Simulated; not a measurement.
`F[SiH](F)[GeH3]` + `CC(I)CF` → `F[Si](F)(F)[GeH3]` + `CC(C)I`  (formal exchange of groups at the Si–H bond)

Calculated with an electronic-structure code (gas phase, PBE0-D4/def2-TZVP geometries, no zero-point term in ΔE). CCSD(T)/CBS adds triple-zeta CCSD(T) − MP2 to the extrapolated MP2 energy (def2 sets, frozen cores). DFT in def2-TZVPP. B3LYP here is the variant with VWN-RPA as its local correlation; programs differ in this. def2 core potentials past Kr. For Ge, I outer-core shells are correlated without core-valence functions, which leaves a few kJ/mol of doubt a bond. Scalar relativity is left out up to krypton. Each species was taken in one conformer, which may not be the lowest.

```
             level  ΔE (kJ/mol)  difference from CCSD(T)/CBS
            PBE-D4       -233.2                         18.4
         r2SCAN-D4       -246.4                          5.2
           PBE0-D4       -239.4                         12.2
          B3LYP-D4       -240.9                         10.7
           ωB97X-V       -238.1                         13.5
           ωB97M-V       -243.8                          7.8
            B2PLYP       -247.2                          4.4
               PBE       -232.9                         18.7
             B3LYP       -240.2                         11.4
     HF/def2-TZVPP       -246.2                          5.4
    MP2/def2-TZVPP       -257.8                         -6.2
SCS-MP2/def2-TZVPP       -250.9                          0.7
     HF/def2-QZVPP       -248.9                          2.7
    MP2/def2-QZVPP       -261.0                         -9.4
SCS-MP2/def2-QZVPP       -254.4                         -2.8
    CCSD/CBS(def2)       -252.3                         -0.7
       CCSD(T)/CBS       -251.6                            0
```

Largest T1 diagnostic among the species: 0.012.

From PBE to PBE0 (25 % exact exchange), in def2-TZVPP and without D4, ΔE moves by −6.3 kJ/mol.

CCSD(T)/CBS has its own doubt, a few kJ/mol and more with outer-core shells, so smaller differences from it don't rank the levels.

Wall-clock times of runs on species here (8 to 11 atoms): PBE-D4/def2-TZVPP single point (4 runs), 1 to 2.7 s each; B3LYP-D4/def2-TZVPP single point (4 runs), 1.8 to 5 s each; wB97X-V/def2-TZVPP single point (4 runs), 2.9 to 8 s each; wB97M-V/def2-TZVPP single point (4 runs), 4.1 to 13 s each; PBE0-D4/def2-TZVP relaxation (4 runs), 8.5 to 28 s each; CCSD(T)/def2-TZVPP single point (4 runs), 36 s to 5.7 min each. They ran on 4 threads of various Arm Neoverse and Intel Xeon processors. The hosts were shared, and the program was a development build.
